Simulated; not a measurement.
Species: the silicon ion Si10+. Configuration: [He] 2s2.

Calculated with a radial shooting solver on a logarithmic mesh with Libxc functionals: Dirac Kohn-Sham, PBE, spin-unpolarised, spherical densities, point nucleus.

Energy parts (eV):
total: -6106.776
kinetic: 6136.403
electron-nucleus: -12798.909
Hartree: 852.817
exchange-correlation: -297.086

Orbitals (lengths in bohr, moments of r in powers of bohr; <r^-3> diverges for s and p1/2; r(max) is where P^2 peaks):
1s1/2: occ. 2; eigenvalue (eV) -2213.692; <r> 0.1105; <r^4> 0.0006873; r(max) 0.07246; small-component weight 2.48e-03
2s1/2: occ. 2; eigenvalue (eV) -454.3190; <r> 0.4793; <r^4> 0.1207; r(max) 0.4101; small-component weight 5.05e-04

The highest occupied level is 2s1/2 at -454.32 eV. The density falls to 0.001 e/bohr^3 at r = 1.29 bohr. For comparison, the ionisation energy in NIST's Atomic Spectra Database is 476.27 eV (semi-empirical). In exact Kohn-Sham theory the highest level is minus the ionisation energy, but local and semilocal functionals leave it too shallow, through self-interaction and a potential that decays too fast; potentials with the right tail come closer.

The calculation behind this took 0.03 s (wall time) on one thread (processor not recorded).
